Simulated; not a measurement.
The numbers below are computed, except where a source is named.
Isoelectronic series with 38 electrons, all held in the configuration [Kr] 5s2, which need not be the ground one along the series. Level of theory: Dirac Kohn-Sham, PBE, spin-unpolarised, spherical densities, point nucleus (a radial shooting solver on a logarithmic mesh with Libxc functionals). Total energies (hartree) and orbital eigenvalues (eV):

ion	E (hartree)	5s1/2	4p3/2
Sr	-3179.79759	-3.5259	-22.4432
Pd8+	-5026.38491	-100.1761	-195.6921
Xe16+	-7345.23770	-279.1349	-489.9056
Sm24+	-10158.8476	-536.4360	-898.5750
Yb32+	-13498.5534	-873.9300	-1421.419
Pt40+	-17406.7118	-1295.550	-2059.572
Rn48+	-21941.2550	-1807.152	-2814.872
Pu56+	-27183.8239	-2417.071	-3689.632
No64+	-33255.1389	-3137.395	-4686.499
Ds72+	-40347.3484	-3986.622	-5808.252
Og80+	-48804.3192	-4996.035	-7057.323

Cost: 11 timed runs behind this needed 0.11 to 0.13 s of wall time each (median 0.12 s), on one thread (processor not recorded).
